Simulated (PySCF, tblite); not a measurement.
Isomers of C7H8Cl (doublet state), one GFN2-xTB conformer each. Single-point energies are computed at B3LYP/pcH-1 (PySCF, gas phase, no added dispersion term), electronic only. GFN2-xTB treats the open shell by occupation alone, and not every SCF solution was tested for stability.

```csv
SMILES,GFN2-xTB relative energy (kJ/mol)
C[C]1CC=CC=C1Cl,2.9
CC1=CC[CH]C=C1Cl,0.0
```

Problem. What does B3LYP/pcH-1 give for the same structures?

Solution. 
```csv
SMILES,B3LYP/pcH-1 E (Eh),B3LYP/pcH-1 (kJ/mol),GFN2-xTB (kJ/mol),point group
CC1=CC[CH]C=C1Cl,-731.73439,0.0,0.0,Cs
C[C]1CC=CC=C1Cl,-731.73418,0.6,2.9,Cs
```

Both levels put the same isomer lowest. Neighbours under 21 kJ/mol apart (CC1=CC[CH]C=C1Cl and C[C]1CC=CC=C1Cl) can change places with a better method, another conformer or zero-point energy.

Problem. What happens when harmonic zero-point energies from GFN2-xTB frequencies are added?

Solution. 
```
          SMILES  ZPE (kJ/mol)  electronic (kJ/mol)  with ZPE (kJ/mol)
CC1=CC[CH]C=C1Cl         327.0                  0.0                0.7
 C[C]1CC=CC=C1Cl         325.8                  0.6                0.0
```

The zero-point energies span 1.2 kJ/mol. C[C]1CC=CC=C1Cl becomes the lowest.

Wall times with 16 atoms in the input: PySCF (2 runs), 91 s to 1.8 min each. They ran on one thread of Arm Neoverse V1 or Arm Neoverse V2. Each time covers all that its run computed. The hosts were shared with other jobs.
